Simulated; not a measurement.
```yaml
crystal:
  periodic: [false, false, false]
  atoms:
    - {symbol: C, position_ang: [-0.678940, 0.620703, -1.631209]}
    - {symbol: Si, position_ang: [-0.010831, -0.017687, 0.014073]}
    - {symbol: C, position_ang: [1.688276, 0.755404, 0.291160]}
    - {symbol: C, position_ang: [0.194480, -1.886032, -0.107339]}
    - {symbol: Al, position_ang: [-1.534491, 0.623336, 1.849905]}
    - {symbol: H, position_ang: [0.014392, 0.371358, -2.440918]}
    - {symbol: H, position_ang: [-1.647311, 0.176338, -1.875137]}
    - {symbol: H, position_ang: [-0.802111, 1.706532, -1.618595]}
    - {symbol: H, position_ang: [2.153217, 0.392917, 1.211566]}
    - {symbol: H, position_ang: [1.626928, 1.844797, 0.353060]}
    - {symbol: H, position_ang: [2.355658, 0.504032, -0.539455]}
    - {symbol: H, position_ang: [-0.761207, -2.381090, -0.297124]}
    - {symbol: H, position_ang: [0.874832, -2.144925, -0.924799]}
    - {symbol: H, position_ang: [0.605166, -2.303198, 0.815554]}
    - {symbol: H, position_ang: [-1.873430, 2.158166, 2.129901]}
    - {symbol: H, position_ang: [-2.227627, -0.443450, 2.813560]}
basis:
  gaussian: {orbitals: 6-31G, final_grid: {core_spheres: 8, valence_spheres: 7, degree: 23}}
hamiltonian: {xc: {name: HF}}
correlation: {method: mp2, frozen_orbitals: {C: 0}}
accuracy: high
```

```sh
$ dft run in.yaml --threads 4 --pin off --events-out ev --progress --plain --max-ram 11315MiB
```

It prints (some lines left out):

```
Functional definition: HF
Error: "frozen_orbitals" has no count for Si
```

In this input frozen orbitals are typed for one element alone, and the program wants a count for each. The program refused the input.
